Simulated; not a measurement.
Values are calculated unless marked as measured or tabulated.
Correlation energies from several functionals, in hartree. Species: Mn2+ [Ar] 3d5; Se4+ [Ar] 3d10 4s2; No2+ [Rn] 5f14. Code: a radial shooting solver on a logarithmic mesh with Libxc functionals. Model: non-relativistic Kohn-Sham, PBE, spin-polarised, spherical densities, point nucleus. Every spin shell is full or empty, so the densities are truly spherical. Functionals are evaluated on that one density, not self-consistently.

| functional | Mn2+ | Se4+ | No2+ |
|---|---|---|---|
| PW92 | -1.9760 | -2.8619 | -10.912 |
| PZ | -1.9646 | -2.8592 | -10.926 |
| Wigner | -1.1257 | -1.6153 | -5.4573 |
| PBEsol | -1.1573 | -1.7127 | -7.3222 |
| LYP | -1.0332 | -1.5123 | -5.6083 |
| OP (B88) | -0.99745 | -1.4628 | -5.5386 |
| r2SCAN | -1.0085 | -1.5162 | -6.6479 |
| Tao-Mo | -0.94786 | -1.4306 | -6.4668 |

Cost: 3 timed runs behind this took 0.12 to 0.27 s of wall time each, on one thread (processor not recorded).
